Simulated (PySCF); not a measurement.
C3H3 (SMILES C#C[CH2]), doublet (typed; the unrestricted solution is spin-contaminated), at a GFN2-xTB geometry; HF/def2-SVP, TDA (PySCF).

A correct input:

Here is a job for PySCF.
```python
from pyscf import gto, scf, tdscf

mol = gto.Mole()
mol.atom = '''
    C     0.00115726    0.01003220    0.11038988
    C     0.01388675    0.12038277    1.32463807
    C    -0.01295680   -0.11232118   -1.23593195
    H     0.02483153    0.21526197    2.36864642
    H     0.90225786   -0.24555186   -1.78366465
    H    -0.93961264   -0.07827287   -1.77955781
'''
mol.basis = 'def2-svp'
mol.spin = 1
mol.verbose = 4
mol.build()

mf = scf.UHF(mol)
mf.kernel()
td = mf.TDA()
td.nstates = 5
td.kernel()
td.analyze()
```

It converges to -115.16573 Eh.

Edit:
```diff
 td.nstates = 5
+td.analyze()
 td.kernel()
-td.analyze()
```

**Question.** What happens when this is run?

**Answer.** td.analyze() was called ahead of td.kernel(). The run stops with an error: `TypeError: unsupported operand type(s) for *: 'NoneType' and 'float'`.

Edit:
```diff
 mf.kernel()
-td = mf.TDA()
+td = mf.TDDFT_TDA()
 td.nstates = 5
```

**Question.** What happens when this is run?

**Answer.** The class name is misspelt. The run stops with an error: `AttributeError: 'UHF' object has no attribute 'TDDFT_TDA'`.

Edit:
```diff
 td.nstates = 5
+td.max_cycle = 1
 td.kernel()
```

**Question.** What does the program do after this edit?

**Answer.** td.max_cycle is too small. The run doesn't converge: `TD-SCF states [0, 1, 2, 3, 4] not converged.`.
